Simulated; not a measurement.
The numbers below are computed, except where a source is named.
As3+, 30 electrons, occupied as [Ne] 3s2 3p5.75 3d10 4s2 4p0.25 (fractional occupations, a model configuration). Level of theory: Dirac Kohn-Sham, PBEsol, spin-unpolarised, spherical densities, finite nucleus; open shells fill j = l - 1/2 first; Fermi nuclear charge, rms radius 4.0968 fm (a radial shooting solver on a logarithmic mesh with Libxc functionals).

Normalised radial functions P(r) = r R(r) (large component), r in bohr:

```
   r/bohr * 3d3/2, o 3d5/2, + 4p1/2 (the largest magnitude, 1.21, reaches the edge; | marks zero, & curves that meet)
 0.006047                             &
 0.006928                             &
 0.008001                             &
 0.009167                             &
   0.0105                             &
  0.01213                             &
   0.0139                             &+
  0.01592                             &+
  0.01824                             &+
  0.02106                             &+
  0.02413                             &+
  0.02765                             &+
  0.03193                             & +
  0.03658                             & +
  0.04191                             |& +
  0.04841                             |& +
  0.05546                             |&  +
  0.06354                             | & +
  0.07279                             | &  +
  0.08407                             |  & +
  0.09631                             |   &+
   0.1103                             |    &
   0.1274                             |    + &
    0.146                             |   +    &
   0.1673                             |  +       &
   0.1932                             |+            &
   0.2213                            +|               o*
   0.2536                          +  |                  &
   0.2905                        +    |                     &
   0.3355                      +      |                       &
   0.3844                     +       |                         &
   0.4404                     +       |                          &
   0.5086                     +       |                          &
   0.5827                       +     |                         &
   0.6675                          +  |                       &
   0.7709                             |+                    &
   0.8832                             |    +             &
    1.012                             |        +     &
    1.159                             |           &
    1.339                             |        &      +
    1.534                             |     &          +
    1.757                             |   &             +
     2.03                             | *o             +
    2.325                             |&             +
    2.664                             |&          +
    3.077                             &       +
    3.525                             &     +
    4.038                             &  +
    4.627                             & +
    5.343                             &+
    6.122                             &
    7.014                             &
      8.1                             &
     9.28                             &
```

3d3/2: eigenvalue -78.454 eV, 0 radial nodes, <r> = 0.663 bohr, 90 % of the charge inside 1.11 bohr. 3d5/2: eigenvalue -77.708 eV, 0 radial nodes, <r> = 0.667 bohr, 90 % of the charge inside 1.11 bohr. 4p1/2: eigenvalue -33.987 eV, 2 radial nodes at r = 0.213, 0.757 bohr, <r> = 1.97 bohr, 90 % of the charge inside 2.90 bohr.

Cost: the run behind this took 0.16 s of wall time on one thread of Arm Neoverse N1. The host was shared with other jobs, which can slow a run.
